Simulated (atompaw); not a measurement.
## neptunium: one change to a PAW (atompaw) potential, before and after

- Element: neptunium (Np)
- Generator: atompaw 4.2.0.5
- Type: PAW
- Functional: PBE
- Relativity: scalar-relativistic
- Frozen core: [Xe] 4f14 5d10
- Valence charge: 15
- Reference configuration: 5f4 6s2 6p6 6d1 7s2 7p0
- Partial waves: 6s (bound): rc 1.85 bohr; 7s (bound): rc 3.00 bohr; 6p (bound): rc 2.55 bohr; 7p (bound, empty): rc 3.00 bohr; 6d (bound): rc 3.00 bohr; 6d channel at 2.75 Ry: rc 3.00 bohr; 5f (bound): rc 3.00 bohr; 5f channel at 4.95 Ry: rc 3.00 bohr
- Local potential: troulliermartins scheme with l = 4 at 1 Ry, radius 2.50 bohr
- Core correction: smooth core density matched at 1.75 bohr
- Augmentation charge: besselshape compensation charge, radius 2.70 bohr; PAW radius 3.00 bohr; waves and projectors: custom polynom vanderbiltortho

Change: wave 7p (bound): rc 3.00 bohr becomes 7p (bound): rc 2.44 bohr.

Cutoffs: the cutoffs (Ry, on a coarse ladder) from which the occupation-weighted sum of valence levels, in a spherical-Bessel basis at the reference potential, stays within 10 and 1 mRy of its value at 400 Ry; they do not see the model core or the augmentation charge, which bear on the density cutoff.

What does the change do?

The potential gets harder (18 Ry and 25 Ry → 18 Ry and 30 Ry); a bound ghost appears in p, which as a rule spoils a file; the range in which the p phases agree widens (upper end 0.9 → at the end of the scan).

```csv
quantity,base,changed
"cutoff, loose",18 Ry,18 Ry
"cutoff, tight",25 Ry,30 Ry
bound ghosts,none,p
s: phases at 3.02 bohr within 0.05 rad from the reference energy up to (Ry; the scan ends near 5),1.0,1.0
p: phases at 3.02 bohr within 0.05 rad from the reference energy up to (Ry; the scan ends near 5),0.9,to the end of the scan
d: phases at 3.02 bohr within 0.05 rad from the reference energy up to (Ry; the scan ends near 5),to the end of the scan,to the end of the scan
f: phases at 3.02 bohr within 0.05 rad from the reference energy up to (Ry; the scan ends near 5),-0.1,-0.1
lowest overlap eigenvalue by channel,"s 0.52, p 0.71, d 0.88, f 1.00","s 0.52, p 0.48, d 0.88, f 1.00"
```

 A true bound ghost makes a file unfit for plane-wave use even where its test errors are small: the radial tests pick states by their node count and pass the ghost by. The cutoffs see the waves, projectors and local potential, not the compensation charge or the core.

The phases are scanned on a grid, which can step over a narrow ghost, so a range of agreement may be shorter than given.

Time and hardware: two timed runs behind this needed 11 s of wall time each, on one thread (processor not recorded).
